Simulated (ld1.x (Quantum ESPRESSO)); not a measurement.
**Building the TM potential for iron (BLYP, scalar-relativistic).**

```json
{
 "Element": "Fe",
 "Generator": "ld1.x (Quantum ESPRESSO) 7.5",
 "Type": "norm-conserving Troullier–Martins (Kleinman–Bylander form)",
 "Functional": "BLYP",
 "Relativity": "scalar-relativistic",
 "Frozen core": "[Ne]",
 "Valence charge": "16",
 "Reference configuration": "3s2 3p6 3d6.5 4s1.5 4p0",
 "Partial waves": "3s (bound): rc 1.35 bohr; 3p (bound): rc 1.00 bohr; 3d (bound): rc 1.25 bohr",
 "Local potential": "the d channel",
 "Core correction": "a·sin(br)/r model core inside 0.50 bohr"
}
```

Occupied shells without a wave of their own: 4s. They enter only through the test configuration that unscreens the potential, and ld1.x also counts them in the model core charge.

(1) Estimate the cutoffs (Ry, on a coarse ladder) from which the occupation-weighted sum of valence levels, in a spherical-Bessel basis at the reference potential, stays within 10 and 1 mRy of its value at 400 Ry.

(2) Does the potential have ghost states?

(3) Tests: 3s2 3p6 3d6 4s2 4p0; 3s2 3p6 3d6 4s1 4p0; 3s2 3p6 3d6 4s0 4p0; 3s2 3p6 3d6 4s0 4p2; 3s2 3p6 3d6 4s1 4p1; 3s2 3p6 3d7 4s1 4p0; 3s2 3p6 3d7 4s0 4p0. Which has the largest error in its energy relative to the reference configuration, and how large is it?

Results:

(1) 140 Ry and 230 Ry.

(2) No extra level below or beside the all-electron valence levels (s, p, d, f tested).

(3) 3s2 3p6 3d6 4s0 4p0, with -2650 meV (all-electron minus pseudo) on +25.82 eV.

ld1.x takes every shell without a wave as core, so the model core holds the 4s electrons as well and exchange and correlation see them twice. This cancels in the reference configuration, but the file is broken for other ones, and its errors say nothing about a proper core correction.

The calculation behind this needed 2.3 s on one thread (processor not recorded).
